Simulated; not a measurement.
Values are calculated unless marked as measured or tabulated.
Np2+, configuration [Xe] 4f14 5d10 5f5 6s1 6p6 7p1 (not the ground configuration). Level of theory: scalar-relativistic Kohn-Sham, PBE, spin-polarised, spherical densities, finite nucleus; open shells are filled with parallel spins first (spin-orbit coupling, left out, can overturn this in heavy ions); Fermi nuclear charge, rms radius 5.7436 fm (a radial shooting solver on a logarithmic mesh with Libxc functionals).

Normalised radial functions P(r) = r R(r), r in bohr:

r,6s down,6p up
0.003158,0.1219,0.0141
0.005104,0.1319,0.0291
0.008248,0.1098,0.0574
0.01333,0.0310,0.1031
0.02154,-0.1029,0.1549
0.03509,-0.1973,0.1567
0.05671,-0.0586,0.0157
0.09165,0.2458,-0.2070
0.1481,0.0888,-0.1036
0.2394,-0.3835,0.3052
0.3899,0.1990,-0.0264
0.6302,0.4244,-0.4721
1.018,-0.7458,0.3618
1.646,-0.8603,0.8995
2.66,-0.2190,0.4057
4.333,-0.0110,0.0469
7.002,-0.0001,0.0009
11.32,0.0000,0.0000

6s down (empty): eigenvalue -63.656 eV, 5 radial nodes at r = 0.0151, 0.0622, 0.160, 0.352, 0.762 bohr, <r> = 1.44 bohr, 90 % of the charge inside 2.05 bohr. 6p up: eigenvalue -41.216 eV, 4 radial nodes at r = 0.0586, 0.167, 0.383, 0.869 bohr, <r> = 1.74 bohr, 90 % of the charge inside 2.50 bohr.

Timing: the calculation behind this took 0.43 s of wall time on one thread (processor not recorded).
